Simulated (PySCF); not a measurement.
Identify the unknown among the candidates.

All candidates are C6H10N2Si.

| technique | computed result |
| --- | --- |
| Rotational structure | rotational constants A, B, C: 3.870, 0.486, 0.456 GHz [GFN2-xTB] |
| NMR, other nuclei | isotropic shieldings of nuclei other than C and H, by class: -28 (1 N), 253 (1 N), 396 (1 Si) ppm [GIAO PBE0/pcSseg-1] |
| Dipole | 5.10 D [PBE0/pcSseg-1] |
| 13C NMR | chemical shifts (computed TMS as zero) by class: 122.8 (1 C), 118.6 (1 C), 85.2 (1 C), 16.5 (1 C), 16.5 (1 C), 3.5 (1 C) ppm [GIAO PBE0/pcSseg-1] |
| 1H NMR | chemical shifts (computed TMS as zero) by class: 5.30 (1 H), 2.41 (1 H), 2.37 (1 H), 1.82 (1 H), 1.52 (1 H), 1.22 (3 H), 0.84 (2 H) ppm [GIAO PBE0/pcSseg-1] |

Electronic properties: PySCF, gas phase, density fitting. Levels stand in brackets. One conformer (not necessarily the lowest) at the GFN2-xTB geometry, without solvent, vibrations or thermal averaging. NMR values are class means; diastereotopic atoms form classes of their own.

Question: Which candidate is it?
A. `N#C[SiH2][C@@H]1CC=NCC1`
B. `CN[C@@H]1[SiH2][C@]12C[C@@H]2C#N`
C. `CN[SiH2]c1ccccn1`
D. `CN[C@@H]1C=C[C@@H](C#N)[SiH2]1`
E. `CCC#C[Si@@H](N)CC#N`

Answer: E. It is `CCC#C[Si@@H](N)CC#N`. Numbering: `[CH3:1][CH2:2][C:3]#[C:4][Si@@H:5]([NH2:6])[CH2:7][C:8]#[N:9]`. Its formula, C6H10N2Si, gives 4 degrees of unsaturation: 0 rings and 4 π bonds in the structure found. 6 carbons fall into 6 classes; from least to most shielded: nitrile carbon [C8] (122.8 ppm), alkyne carbon [C3] (118.6 ppm), alkyne carbon [C4] (85.2 ppm), propargylic carbon [C2] (16.5 ppm), methyl carbon [C1] (16.5 ppm), sp3 carbon bound to silicon [C7] (3.5 ppm). Hydrogen classes from least to most shielded: 1 H on an SiH silicon, Si5 (5.30 ppm), 1 H on a propargylic carbon, C2 (2.41 ppm), 1 H on a propargylic carbon, C2 (2.37 ppm), 1 H on an sp3 carbon bound to silicon, C7 (1.82 ppm), 1 H on an sp3 carbon bound to silicon, C7 (1.52 ppm), 3 H on a methyl carbon, C1 (1.22 ppm), 2 H on a silicon-bound nitrogen, N6 (0.84 ppm, a mean of values up to 0.6 ppm apart in this geometry). The other shieldings belong to: -28 ppm, nitrile nitrogen [N9]; 253 ppm, silicon-bound nitrogen [N6]; 396 ppm, SiH silicon [Si5]. The optimised geometry has point group C1 and is an asymmetric top.

The others, at the same levels:
- `CN[C@@H]1C=C[C@@H](C#N)[SiH2]1` fails: its computed 13C shifts are 149.3 (1 C), 137.5 (1 C), 124.9 (1 C), 57.8 (1 C), 34.4 (1 C), 17.2 (1 C) ppm, 1H shifts are 6.05 (1 H), 6.02 (1 H), 4.73 (1 H), 4.41 (1 H), 4.19 (1 H), 2.84 (1 H), 2.38 (3 H), 0.49 (1 H) ppm and rotational constant A is 3.096 GHz (against 3.870 GHz).
- `CN[SiH2]c1ccccn1` fails: its computed 13C shifts are 169.6 (1 C), 155.2 (1 C), 139.8 (1 C), 135.2 (1 C), 128.3 (1 C), 32.8 (1 C) ppm, 1H shifts are 9.06 (1 H), 7.94 (1 H), 7.87 (1 H), 7.34 (1 H), 5.25 (2 H), 3.00 (3 H), -0.09 (1 H) ppm and smallest rotational constant is 0.633 GHz (against 0.456 GHz).
- `CN[C@@H]1[SiH2][C@]12C[C@@H]2C#N` fails: its computed 13C shifts are 125.8 (1 C), 45.9 (1 C), 41.1 (1 C), 21.3 (1 C), 18.9 (1 C), 9.6 (1 C) ppm, 1H shifts are 3.14 (1 H), 3.10 (1 H), 3.03 (1 H), 2.79 (3 H), 1.71 (1 H), 1.58 (1 H), 1.44 (1 H), 0.44 (1 H) ppm and rotational constant A is 1.885 GHz (against 3.870 GHz).
- `N#C[SiH2][C@@H]1CC=NCC1` fails: its computed 13C shifts are 165.4 (1 C), 123.8 (1 C), 51.3 (1 C), 33.1 (1 C), 28.5 (1 C), 19.7 (1 C) ppm, 1H shifts are 8.02 (1 H), 4.34 (1 H), 4.32 (1 H), 4.28 (1 H), 3.53 (1 H), 2.48 (1 H), 2.44 (1 H), 2.03 (1 H), 1.81 (1 H), 1.65 (1 H) ppm and rotational constant A is 2.774 GHz (against 3.870 GHz).

Each candidate is one conformer, not necessarily the lowest. The conformers computed, where there is a choice (atom-mapped SMILES and torsion angles):
- `[CH3:1][CH2:2][C:3]#[C:4][Si@@H:5]([NH2:6])[CH2:7][C:8]#[N:9]`: C4–Si5–C7–C8 -167°, H–N6–Si5–C4 159°, H–N6–Si5–C4 -59°
- `[CH3:1][NH:2][SiH2:3][c:4]1[cH:5][cH:6][cH:7][cH:8][n:9]1`: C1–N2–Si3–C4 174°, N2–Si3–C4–C5 -27°
- `[CH3:1][NH:2][C@@H:3]1[SiH2:4][C@:5]12[CH2:6][C@@H:7]2[C:8]#[N:9]`: C1–N2–C3–Si4 -91°

The conformers of `CN[C@@H]1C=C[C@@H](C#N)[SiH2]1` and `N#C[SiH2][C@@H]1CC=NCC1` aren't listed.

Run times: 5 timed runs behind this (PBE0/pcSseg-1 NMR shielding; inputs of 19 atoms) took 44 to 87 s of wall time each (median 66 s), on one thread of various Arm Neoverse and Intel Xeon processors. The hosts were shared with other jobs.
